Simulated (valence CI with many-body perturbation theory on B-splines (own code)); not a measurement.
Hyperfine factors and g values of Bk XXIV

Computed by configuration interaction combined with many-body perturbation theory (CI+MBPT): six valence electrons over a frozen Dirac-Fock core [Xe] 4f14, a basis of 7 s, 7 p, 8 d, 6 f, 4 g, 1 h functions for each j, with the one-electron correlation potential Σ1 (screened to all orders), the two-electron term Σ2, the three-electron term Σ3, Breit, model QED; selected single and double excitations, second order for the rest, scaled by the run's own slope (own B-spline code, finite nucleus).

No measured spectrum was set against this ion. As an estimate, terms of the open shell hold to 2 to 4 % of their energy, and close levels can change places. Not all symmetries were solved, so the list stops early. Among the levels kept, up to 560 cm⁻¹ of a level comes from second order outside the variational space, and about a tenth of that is noise between levels of different J, which matters for small intervals. Only levels of the ground parity were solved; by the run's estimate the other parity begins above the list, which can be wrong where configurations are misplaced.

A/g_I is the dipole constant over the nuclear g factor μ/I (μ in nuclear magnetons, uniformly magnetised nucleus), B/Q the quadrupole constant per barn. Both hold the static response of the core; the bare values leave it out. Large factors of s and p1/2 electrons are usually good to 5 to 10 %; those of open d and f shells near neutrality can be off by tens of per cent, and small factors of p3/2, d and f electrons come from cancelling terms and can be off by a factor of two or in sign, in half-filled shells by more. B is blank for J = 1/2, where it vanishes, and for nearly pure S terms. Energies count from the lowest level. Levels with J = 0 are left out.

Levels are named by their leading jj configuration (3d3/2^4 stands for four electrons in 3d with j = 3/2), which in mixed levels can hold well under half, so a name can repeat and another be missing.

```json
{"Level": "(5d3/2^4 5d5/2^2) J=4", "E (cm⁻¹)": "0.0", "g": "1.257", "A/g_I (MHz)": "3660", "A/g_I bare": "5480", "B/Q (MHz/b)": "11200", "B/Q bare": "10000"}
{"Level": "(5d3/2^4 5d5/2^2) J=2", "E (cm⁻¹)": "13579", "g": "1.275", "A/g_I (MHz)": "3460", "A/g_I bare": "5420", "B/Q (MHz/b)": "-6450", "B/Q bare": "-5690"}
{"Level": "(5d3/2^3 5d5/2^3) J=3", "E (cm⁻¹)": "100810", "g": "1.363", "A/g_I (MHz)": "763", "A/g_I bare": "3090", "B/Q (MHz/b)": "-281", "B/Q bare": "-349"}
{"Level": "(5d3/2^3 5d5/2^3) J=4", "E (cm⁻¹)": "105140", "g": "1.180", "A/g_I (MHz)": "4650", "A/g_I bare": "5850", "B/Q (MHz/b)": "10900", "B/Q bare": "10000"}
{"Level": "(5d3/2^3 5d5/2^3) J=1", "E (cm⁻¹)": "109910", "g": "1.288", "A/g_I (MHz)": "3540", "A/g_I bare": "5670", "B/Q (MHz/b)": "-3870", "B/Q bare": "-3330"}
```

Run time: the run behind this took 37 min of wall time on one thread of Intel Xeon at 2.3 GHz. The host was shared with other jobs.
